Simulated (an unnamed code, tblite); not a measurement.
Cost and result up the ladder for Cu(PH3)(SeMe) (CH6CuPSe) (10 atoms). The state is a singlet with charge 0. Geometry: r2SCAN-D4/def2-SVP.

Cartesian coordinates in Å:
```
Cu -0.0829 -0.4413 0.7401
P -2.1833 -0.3030 1.2295
H -2.8144 0.9643 1.3779
H -2.6323 -0.8705 2.4538
H -3.1738 -0.8865 0.3895
Se 2.1117 -0.6272 0.3076
C 2.1686 0.3987 -1.3841
H 1.5374 -0.0659 -2.1537
H 3.2112 0.3906 -1.7322
H 1.8578 1.4407 -1.2285
```

The unnamed code on 4 threads of Intel Xeon Platinum 8259CL on a shared host; xTB runs through tblite. Times are rough, summed over both states, and most runs start from the orbitals of an earlier one. PBE0-D4/def2-TZVP serves as the yardstick here, not as an exact answer. The other state is a doublet.

The xTB rows come from tblite.

Raw xTB energies of ions are shifted by several eV.

| level | functions | wall time |
| --- | --- | --- |
| GFN2-xTB | 37 | – |
| GFN1-xTB | 43 | – |
| PBE-D4/def2-TZVP | 197 | 7 s |
| r2SCAN-D4/def2-TZVP | 197 | 14 s |
| PBE0-D4/def2-TZVP (with forces) | 197 | 18 s |

Q: Estimate what each level gives for the vertical IE (eV).

A: 
```
                          level  vertical IE (eV)  difference from PBE0-D4/def2-TZVP (eV)
                       GFN2-xTB             11.82                                    4.68
                       GFN1-xTB             12.71                                    5.56
               PBE-D4/def2-TZVP              7.18                                    0.03
            r2SCAN-D4/def2-TZVP              7.17                                    0.02
PBE0-D4/def2-TZVP (with forces)              7.14                                    0.00
```
